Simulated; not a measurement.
Reaction (ligand exchange at the Si–N bond): `N[SiH2][NH][InH2]` + ethanol → `CCO[SiH2]N` + `[NH2][InH2]`

Calculated with an electronic-structure code (gas phase, PBE0-D4/def2-TZVP geometries, no zero-point term in ΔE). CCSD(T)/CBS is the MP2 limit (def2-TZVPP, def2-QZVPP) plus CCSD(T) − MP2 in def2-TZVPP, frozen cores. DFT in def2-TZVPP. B3LYP here is the variant with VWN-RPA as its local correlation; programs differ in this. def2 core potentials past Kr. For In outer-core shells are correlated without core-valence functions, which leaves a few kJ/mol of doubt a bond. Each species was taken in one conformer, which may not be the lowest. Close contacts that the SMILES don't draw, and that count in the energies: In···N 2.39 Å in `N[SiH2][NH][InH2]`.

```tsv
level	ΔE (kcal/mol)	difference from CCSD(T)/CBS
PBE-D4	-4.2	-1.9
r2SCAN-D4	-4.0	-1.7
PBE0-D4	-3.3	-1.0
B3LYP-D4	-6.1	-3.8
ωB97X-V	-4.5	-2.2
ωB97M-V	-4.1	-1.8
B2PLYP	-6.0	-3.7
PBE	-5.0	-2.7
r2SCAN	-4.1	-1.8
PBE0	-4.0	-1.7
B3LYP	-7.6	-5.3
HF/def2-TZVPP	-7.4	-5.1
MP2/def2-TZVPP	-2.9	-0.6
SCS-MP2/def2-TZVPP	-3.7	-1.4
CCSD/def2-TZVPP	-3.7	-1.4
CCSD(T)/def2-TZVPP	-3.1	-0.8
HF/def2-QZVPP	-7.8	-5.5
MP2/def2-QZVPP	-2.6	-0.3
SCS-MP2/def2-QZVPP	-3.5	-1.2
HF/CBS(def2)	-7.8	-5.5
MP2/CBS(def2)	-2.1	0.2
CCSD/CBS(def2)	-2.9	-0.6
CCSD(T)/CBS	-2.3	0
```

Largest T1 diagnostic among the species: 0.016.

The D4 term adds +1.5 kcal/mol with B3LYP and +0.7 kcal/mol with PBE0; it sums over pairs of atoms, weighted by their polarisabilities, and B3LYP, whose exchange is more repulsive, gets the larger term. In def2-TZVPP, CCSD(T) changes the Hartree–Fock value by +4.4 kcal/mol (the triples alone add +0.7 kcal/mol) and MP2 changes it by +4.6 kcal/mol. From PBE to PBE0 (25 % exact exchange), in def2-TZVPP and without D4, ΔE moves by +1.1 kcal/mol.

CCSD(T)/CBS has its own doubt, a few kJ/mol and more with outer-core shells, so smaller differences from it don't rank the levels.

Wall times of runs on species here (6 to 14 atoms): PBE-D4/def2-TZVPP single point (4 runs), 1.6 to 4.5 s each; r2SCAN-D4/def2-TZVPP single point (4 runs), 2.1 to 9 s each; MP2/def2-QZVPP single point (4 runs), 8 to 46 s each; CCSD(T)/def2-TZVPP single point (4 runs), 10 s to 13 min each. They ran on 2 to 4 threads of Arm Neoverse V1 or Arm Neoverse V2 (where recorded). Some hosts were shared, so the times are rough. The program was a development build.
